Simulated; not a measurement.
CH8AlNSi can be A, `C[NH][AlH][SiH3]`, or B, `CN[SiH2][AlH2]`.

Gas-phase electronic energies from the program, PBE0-D4/def2-TZVP geometries. CBS: MP2 limit from def2 TZ/QZ plus the TZ coupled-cluster correction, frozen cores. DFT in def2-TZVPP. B3LYP here is the variant with VWN-RPA as its local correlation; programs differ in this. One conformer a species, not always the lowest.

Problem. Which is lower in electronic energy at CCSD(T)/CBS, and by how much? (Estimate.)

Solution. The calculation gave: A, by 18.2 kcal/mol.

Problem. Give E(B) − E(A) in kcal/mol with B3LYP-D4, B3LYP, r2SCAN-D4, PBE0-D4, CCSD/def2-TZVPP, PBE-D4, ωB97M-V. (Best estimate.)

Solution. The program gave: B3LYP-D4 18.1, B3LYP 18.5, r2SCAN-D4 19.0, PBE0-D4 17.8, CCSD/def2-TZVPP 18.3, PBE-D4 18.5, ωB97M-V 17.9. None reverses the order clearly.

Largest T1 diagnostic: 0.013.

From PBE to PBE0 (25 % exact exchange), in def2-TZVPP and without D4, E(B) − E(A) moves by −0.8 kcal/mol. In def2-TZVPP, CCSD(T) changes the Hartree–Fock value by +2.7 kcal/mol (the triples alone add +0.4 kcal/mol) and MP2 changes it by +2.7 kcal/mol.

Wall times of runs on species here (12 atoms): PBE-D4/def2-TZVPP single point (2 runs), 1.9 to 2.7 s each; PBE0-D4/def2-TZVP vibrational analysis, 2.3 min. They ran on 4 threads of Arm Neoverse V1 or Intel Xeon Platinum 8375C. The hosts were shared, and the program was a development build.
